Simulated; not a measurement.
Someone proposes this structure and relaxes it. [NbF4]+, multiplicity 1.

```xyz
5

Nb    -0.0127    -0.0172    -0.0159
F      1.1438     0.8572    -1.0666
F      0.8172    -1.1214     1.0651
F     -1.0690    -0.9172    -0.9424
F     -0.8793     1.1986     0.9598
```
Charge +1, spin multiplicity 1.

The numbers are results of B3LYP (VWN5)/def2-TZVP with def2 ECPs, unrestricted, not measurements.

After 4 energy evaluations the energy has fallen by 10.5 kcal/mol and the intended bonds are there, in a shape that is tetrahedral. The end point (Td): minimum.

Final distances Nb1–F2 1.797 Å, Nb1–F3 1.797 Å, Nb1–F4 1.797 Å, Nb1–F5 1.797 Å; angles at Nb1 109, 109, 109, 109, 109, 109°.

No other multiplicity that converged ends lower. At the end point <S²> = 0.00. Spin–orbit coupling is left out, which matters for heavy atoms. Bonds are judged by distance (1.2 times the sum of covalent radii, 1.32 for bridging hydrogen, 1.5 where pieces are held stiffly; atoms across a flat four-ring of two O, N, S or halogen bridges, and doubly bridged s-block atoms, are not joined).
